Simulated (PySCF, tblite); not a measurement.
Isomers of C6H7N2 (doublet state). All values are computed: GFN2-xTB (tblite) harmonic vibrations without scaling, gas phase. This tight-binding method is rough: wavenumbers can miss measured ones by several per cent, in bad cases by 10 to 20. One conformer each. Open shells enter through the occupations alone, without spin polarisation, and single modes of such species can be off by tens of per cent.

Electronic energies: B3LYP/pcH-1 single points on the GFN2-xTB geometries (PySCF, gas phase).

| SMILES | electronic energy, lowest = 0 (kJ/mol) |
| --- | --- |
| [H]/N=C1\C[C@H]2C=N[C]1C2 | 91.5 |
| C=C[C@H]([NH])/C=C/C#N | 75.9 |
| [CH2]C(=C)/N=C\CC#N | 0.0 |

Question: How do GFN2-xTB zero-point energies change the relative energies?

Answer: 
| SMILES | ZPE (kJ/mol) | of it from modes above 1550 cm⁻¹ | electronic (kJ/mol) | with ZPE, lowest = 0 (kJ/mol) | lowest mode (cm⁻¹) | rings |
| --- | --- | --- | --- | --- | --- | --- |
| [CH2]C(=C)/N=C\CC#N | 293.4 | 153.8 | 0.0 | 0.0 | 36 | 0 |
| C=C[C@H]([NH])/C=C/C#N | 290.4 | 162.3 | 75.9 | 72.8 | 26 | 0 |
| [H]/N=C1\C[C@H]2C=N[C]1C2 | 310.7 | 148.7 | 91.5 | 108.8 | 129 | 2 |

The zero-point energies span 20.3 kJ/mol, from `C=C[C@H]([NH])/C=C/C#N` to `[H]/N=C1\C[C@H]2C=N[C]1C2`. The order is unchanged.

Question: And how do the electronic energies of GFN2-xTB itself compare?

Answer: `[CH2]C(=C)/N=C\CC#N` 36.0; `C=C[C@H]([NH])/C=C/C#N` 164.1; `[H]/N=C1\C[C@H]2C=N[C]1C2` 0.0 kJ/mol, lowest = 0. Against the energies above, taken from the same isomer `[CH2]C(=C)/N=C\CC#N`, the largest difference is 127.5 kJ/mol.

Question: What do entropy and thermal enthalpy add at 298.15 K and 1 bar (rigid rotor, harmonic oscillator, one conformer each)?

Answer: 
```
                   SMILES  point group  symmetry number  S (J/(mol K))  H − H(0) (kJ/mol)  ZPE + H − H(0) − TS (kJ/mol)
      [CH2]C(=C)/N=C\CC#N           C1                1          393.0              25.48                         201.7
   C=C[C@H]([NH])/C=C/C#N           C1                1          410.1              27.03                         195.1
[H]/N=C1\C[C@H]2C=N[C]1C2           C1                1          329.2              18.21                         230.8
```

S holds R ln(2S + 1) for the spin.

Wall time of the runs with 15 atoms in the input: PySCF (3 runs), 2.4 to 2.5 min each. They ran on one thread of Intel Xeon at 2.5 GHz. Each time covers all that its run computed. The hosts were shared, so the times are rough.
